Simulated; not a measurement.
Ionisation ladder of samarium, from Sm XXIII to Sm XLIV. Each ion is in the ground configuration listed by NIST, and IE = E(next ion) - E(this ion). All-electron calculation, Dirac Kohn-Sham, relativistic LDA (MacDonald-Vosko exchange, VWN5 correlation), spin-unpolarised, spherical densities, finite nucleus; open shells fill j = l - 1/2 first; Fermi nuclear charge, rms radius 5.0819 fm. Program: a radial shooting solver on a logarithmic mesh with Libxc functionals.

species         configuration  IE, Delta-SCF (eV)  -e(HOMO) (eV)   HOMO  <r> HOMO (bohr)  IE, NIST (eV)       kind  error (eV)
Sm XXIII             [Kr] 4d4              703.30         683.67  4d3/2            0.574            702     theory        +1.3
Sm XXIV              [Kr] 4d3              742.96         723.03  4d3/2            0.568            742     theory        +1.0
Sm XXV               [Kr] 4d2              783.24         763.00  4d3/2            0.561            782     theory        +1.2
Sm XXVI              [Kr] 4d1              824.12         803.58  4d3/2            0.555            822     theory        +2.1
Sm XXVII                 [Kr]              977.24         956.53  4p3/2            0.551            976     theory        +1.2
Sm XXVIII   [Ar] 3d10 4s2 4p5              1018.9         998.01  4p3/2            0.547           1016     theory        +2.9
Sm XXIX     [Ar] 3d10 4s2 4p4              1060.9         1039.9  4p3/2            0.542           1060     theory        +0.9
Sm XXX      [Ar] 3d10 4s2 4p3              1103.3         1082.0  4p3/2            0.538           1103     theory        +0.3
Sm XXXI     [Ar] 3d10 4s2 4p2              1184.8         1162.7  4p1/2            0.516           1180     theory        +4.8
Sm XXXII    [Ar] 3d10 4s2 4p1              1229.0         1206.9  4p1/2            0.512           1226     theory        +3.0
Sm XXXIII       [Ar] 3d10 4s2              1340.3         1318.3  4s1/2            0.510           1332     theory        +8.3
Sm XXXIV        [Ar] 3d10 4s1              1383.4         1362.1  4s1/2            0.506         1381.6  semi-emp.        +1.8
Sm XXXV             [Ar] 3d10              2369.6         2319.9  3d5/2            0.225           2371     theory        -1.4
Sm XXXVI             [Ar] 3d9              2470.0         2419.5  3d5/2            0.223           2466     theory        +4.0
Sm XXXVII            [Ar] 3d8              2571.8         2520.6  3d5/2            0.221           2569     theory        +2.8
Sm XXXVIII           [Ar] 3d7              2675.2         2623.3  3d5/2            0.219           2676     theory        -0.8
Sm XXXIX             [Ar] 3d6              2780.0         2727.3  3d5/2            0.216           2782     theory        -2.0
Sm XL                [Ar] 3d5              2886.3         2832.9  3d5/2            0.214           2887     theory        -0.7
Sm XLI               [Ar] 3d4              3027.4         2972.5  3d3/2            0.209           3028     theory        -0.6
Sm XLII              [Ar] 3d3              3138.1         3082.5  3d3/2            0.207           3137     theory        +1.1
Sm XLIII             [Ar] 3d2              3250.2         3193.9  3d3/2            0.205           3253     theory        -2.8
Sm XLIV              [Ar] 3d1              3363.7         3306.7  3d3/2            0.203           3363     theory        +0.7

Reference values: NIST Atomic Spectra Database (exp. = measured, semi-emp. = semi-empirical, theory = theoretical value adopted there). The ionisation energy per charge of the ion left behind rises most, in proportion, at Sm XXXV ([Ar] 3d10), from 40.687 to 67.703 eV. Spin polarisation and multiplet splitting are left out, so open shells lie too high by an amount that depends on their filling.

Beside tabulated values, note that spin-unpolarised runs miss the spin-polarisation part of the exchange energy of open shells.

Timing: 23 timed runs behind this took 0.06 to 0.1 s of wall time each (median 0.08 s), on one thread (processor not recorded).
